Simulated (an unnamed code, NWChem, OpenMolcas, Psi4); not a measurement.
A small benchmark: atomisation enthalpy at 298 K

6 molecules with halogens; the atomisation enthalpy at 298 K in kJ/mol, computed less measured. Shapes, held fixed at every level: PBE0-D4/def2-TZVP. Flexible molecules stand in one conformer, not always the lowest. Thermal terms are harmonic and unscaled (PBE0-D4/def2-TZVP); the spin-orbit lowering of the free atoms is taken from their spectra. Programs: unnamed code, NWChem 7.3.0, OpenMolcas 26.06, Psi4 1.11. A level may come from different programs for different species; with the same settings they agree closely. Measured values: Active Thermochemical Tables, NIST-JANAF tables.

Levels: A = HF/3-21G; B = HF/def2-SVPD; C = PBE/def2-SVPD; D = revPBE/def2-SVPD.

| molecule | from tabulated heats | A | B | C | D |
| --- | --- | --- | --- | --- | --- |
| AlClF2 (SMILES [F][Al]([F])[Cl]) | 1609 | -581 | -394 | -29 | -92 |
| B(OH)F2 (difluorohydroxyborane) | 2280 | -726 | -565 | +71 | -32 |
| CClF3 (SMILES FC(F)(F)Cl) | 1787 | -898 | -640 | +119 | +1 |
| CH2Br2 (dibromomethane) | 1373 | -524 | -448 | +38 | -25 |
| C2HF3 (trifluoroethylene) | 2378 | -992 | -761 | +179 | +48 |
| C2H4F2 (1,2-difluoroethane) | 2915 | -995 | -785 | +105 | -11 |

(1) Sum up the errors.

Answers

(1) 
```csv
level,kind,mean error,mean absolute error,worst case
HF/3-21G,Hartree–Fock,-786.0,786.0,C2H4F2
HF/def2-SVPD,Hartree–Fock,-598.8,598.8,C2H4F2
PBE/def2-SVPD,GGA,+80.5,90.2,C2HF3
revPBE/def2-SVPD,GGA,-18.5,34.8,AlClF2
```

On this set revPBE/def2-SVPD has the smallest mean absolute error and HF/3-21G the largest. HF/3-21G is too low in 6 of 6; HF/def2-SVPD is too low in 6 of 6; PBE/def2-SVPD is too high in 5 of 6. The heats of AlClF2 (SMILES [F][Al]([F])[Cl]) come from older tables and can be uncertain by 10 kJ/mol or more. Heats of the atoms come from ATcT where it has them, that of boron, 570 kJ/mol, from recent work. The levels differ in basis as well as in method. The tabulated values of B(OH)F2, C2HF3 are in doubt (older tables, estimates, or at odds with other calculations) and kept here. Over the 4 molecules whose values aren't doubted the mean absolute errors are A 749.5; B 566.8; C 72.8; D 32.2. A functional in a double-zeta set wins here by errors that cancel. For HF/3-21G and HF/def2-SVPD the error tends to grow with the atomisation enthalpy. Hartree–Fock lacks correlation and underbinds. Relativity is left out for Br. The set is small.

Cost, for example: PBE0-D4/def2-TZVP vibrational analysis in the unnamed code (6 runs, 4 to 8 atoms), 12 to 42 s each on 2 to 4 threads. Each time covers all that its run computed. Some hosts were shared, and the unnamed code was a development build.
